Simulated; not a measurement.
The numbers below are computed, except where a source is named.
Task: The oganesson ion Og8+ is in [Rn] 5f14 6d10. Level of theory: scalar-relativistic Kohn-Sham, r2SCAN, spin-polarised, spherical densities, finite nucleus; meta-GGA in the generalised Kohn-Sham scheme; Fermi nuclear charge, rms radius of each element as measured or else 0.836 A^(1/3) + 0.57 fm (a radial shooting solver on a logarithmic mesh with Libxc functionals). Open shells are filled with parallel spins first. One electron is removed from 5f, 6d, 6p, 6s in turn, with full relaxation. Which removal costs least, and what does each cost?

Result: 6d 137.56 eV; 6p 218.42 eV; 5f 266.71 eV; 6s 330.42 eV. The 6d electron leaves first.

Timing: 5 timed runs behind this needed 0.41 s of wall time each, on one thread (processor not recorded).
